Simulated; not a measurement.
`C#C[CH](O)[GeH3]` + `N[SiH](F)F` → `F[SiH](F)[NH][GeH3]` + `C#CCO`  (ligand exchange at a Ge–C bond)

Program: an electronic-structure code. Geometries: PBE0-D4/def2-TZVP. ΔE: electronic, gas phase. CBS: MP2 limit from def2 TZ/QZ plus the TZ coupled-cluster correction, frozen cores. This one scheme is used for every species. DFT in def2-TZVPP. B3LYP here is the variant with VWN-RPA as its local correlation; programs differ in this. For Ge outer-core shells are correlated without core-valence functions, which leaves a few kJ/mol of doubt a bond. Scalar relativity is left out up to krypton. Each species was taken in one conformer, which may not be the lowest.

`C#C[CH](O)[GeH3]`:

```xyz
11

C    -1.076   -1.142   -1.827
C    -0.864   -0.368   -0.932
C    -0.554    0.507    0.178
O    -1.279    0.202    1.359
Ge    1.414    0.473    0.532
H    -1.276   -1.814   -2.628
H    -0.819    1.536   -0.080
H    -1.237   -0.750    1.494
H     1.761   -0.943    1.021
H     2.201    0.799   -0.747
H     1.730    1.499    1.630
```

`N[SiH](F)F`:

```xyz
7

N    -0.162   -0.340    0.982
Si    0.063    0.119   -0.622
F    -1.321    0.658   -1.180
F     1.077    1.327   -0.832
H     0.476   -0.967    1.443
H    -0.695    0.211    1.634
H     0.562   -1.007   -1.424
```

`F[SiH](F)[NH][GeH3]`:

Z-matrix (Å, degrees):
```
Si
F 1 1.589
N 1 1.684 2 109.7
F 1 1.590 2 103.9 3 121.1
H 1 1.472 2 110.3 3 -123.3
Ge 3 1.852 1 128.2 2 46.2
H 3 1.009 1 116.4 2 -139.5
H 6 1.537 3 109.3 1 -119.1
H 6 1.537 3 109.0 1 121.1
H 6 1.531 3 106.3 1 1.0
```

`C#CCO`:

```xyz
8

C    -0.595   -1.417   -1.068
C    -0.194   -0.638   -0.248
C     0.267    0.342    0.728
O     0.791    1.512    0.142
H    -0.941   -2.115   -1.794
H    -0.558    0.572    1.416
H     1.074   -0.089    1.327
H     0.155    1.833   -0.503
```

```tsv
level	ΔE (kJ/mol)	difference from CCSD(T)/CBS
PBE-D4	-22.7	9.3
r2SCAN-D4	-27.7	4.3
PBE0-D4	-28.5	3.5
B3LYP-D4	-31.3	0.7
ωB97X-V	-34.6	-2.6
ωB97M-V	-32.2	-0.2
B2PLYP	-33.6	-1.6
PBE	-23.0	9.0
r2SCAN	-27.8	4.2
PBE0	-28.8	3.2
B3LYP	-31.9	0.1
HF/def2-TZVPP	-51.6	-19.6
MP2/def2-TZVPP	-32.6	-0.6
SCS-MP2/def2-TZVPP	-37.5	-5.5
CCSD/def2-TZVPP	-37.1	-5.1
CCSD(T)/def2-TZVPP	-34.6	-2.6
HF/def2-QZVPP	-52.6	-20.6
MP2/def2-QZVPP	-31.4	0.6
SCS-MP2/def2-QZVPP	-36.6	-4.6
HF/CBS(def2)	-52.8	-20.8
MP2/CBS(def2)	-30.0	2.0
CCSD/CBS(def2)	-34.5	-2.5
CCSD(T)/CBS	-32.0	0
```

Largest T1 diagnostic among the species: 0.012.

From PBE to PBE0 (25 % exact exchange), in def2-TZVPP and without D4, ΔE moves by −5.8 kJ/mol. In def2-TZVPP, CCSD(T) changes the Hartree–Fock value by +17.0 kJ/mol (the triples alone add +2.5 kJ/mol) and MP2 changes it by +19.0 kJ/mol.

CCSD(T)/CBS has its own doubt, a few kJ/mol and more with outer-core shells, so smaller differences from it don't rank the levels.

Wall-clock times of runs on species here (7 to 11 atoms): PBE-D4/def2-TZVPP single point (4 runs), 1.1 to 2.7 s each; r2SCAN-D4/def2-TZVPP single point (4 runs), 2.1 to 5 s each; B97M-V/def2-TZVPP single point (2 runs), 3.3 to 6.5 s each; wB97M-V/def2-TZVPP single point (4 runs), 4 to 13 s each; PBE0-D4/def2-TZVP relaxation (4 runs), 11 to 44 s each; PBE0-D4/def2-TZVP vibrational analysis (2 runs), 42 to 71 s each. They ran on 2 to 4 threads of various AMD EPYC, Arm Neoverse and Intel Xeon processors. The hosts were shared, so the times are rough. The program was a development build.
